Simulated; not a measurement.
Saddle point of CH4O2Si, singlet (SiH₄ + CO₂ → CH₄O₂Si ([O][CH][O][SiH3]); bonds formed: Si1–O6, H2–C7; bonds broken: Si1–H2), PBE0-D4/def2-TZVP structure:

```xyz
8
angstrom
Si -0.5671 -0.5091 -0.5243
H 0.8045 0.4294 -0.4480
H -0.2458 -0.6617 -1.9824
H -1.8617 0.1998 -0.4847
H -0.4689 -1.8706 0.0400
O -0.2002 0.2184 1.3688
C 0.8019 0.7618 0.9029
O 1.7373 1.4320 1.1279
```

Energies are electronic, without zero-point energy. Barriers and step energies count from the start structure reached by relaxing down the imaginary mode; all methods use the PBE0-D4 structures, on which another method's saddle can fall below an end. Program: an electronic-structure code. Basis: def2-TZVPP, with def2-QZVPP for the basis limit. Cores are frozen in the correlated methods. B3LYP uses VWN-RPA correlation. Extrapolation: Hartree–Fock as exp(−7.88 √X), correlation as X^−2.97.

```tsv
method	barrier (kJ/mol)	step energy (kJ/mol)
SPW92	113.0	-68.5
PBE-D4	150.1	-32.2
BLYP-D4	?	-26.5
r2SCAN-D4	161.3	-38.7
B97M-V	?	-32.2
PBE0-D4	163.3	-44.5
B3LYP-D4	180.1	-38.6
r2SCAN0-D4	169.8	-49.1
BHLYP-D4	?	-53.3
CAM-B3LYP-D4	183.2	-49.8
wB97X-V	181.0	-45.8
wB97M-V	175.8	-46.4
B2PLYP	188.0	-34.5
PBE-QIDH	176.6	-47.3
RPA on PBE	189.2	-28.9
HF	249.8	-34.5
MP2	187.1	-35.7
CCSD	197.8	-42.9
CCSD(T)	188.3	-38.8
```

(1) Fill in the withheld barriers. (Judge from chemistry; the value comes from the calculation.)

T1 diagnostic: at most 0.020.

## Answers

(1) Computed: B97M-V 174.2; BLYP-D4 172.2; BHLYP-D4 194.6 kJ/mol. Each is the energy of the saddle less that of the start structure, by the same method.

For comparison, the barrier by CCSD(T) at an estimated basis limit (MP2 extrapolated from triple and quadruple zeta, plus CCSD(T) − MP2 in triple zeta) is 182.3 kJ/mol.

Labels in which every atom is bracketed show which atoms are joined, not bond orders.

For scale, one of the runs: CCSD(T)/def2-TZVPP, 191 basis functions, launched by `dft run in.yaml --threads 2 --pin off --events-out ev --progress --plain --max-ram 4352MiB`. Hardware: 2 CPU threads of an Arm Neoverse V1, shared host. Wall time 55 s; peak host memory 2.1 GiB.
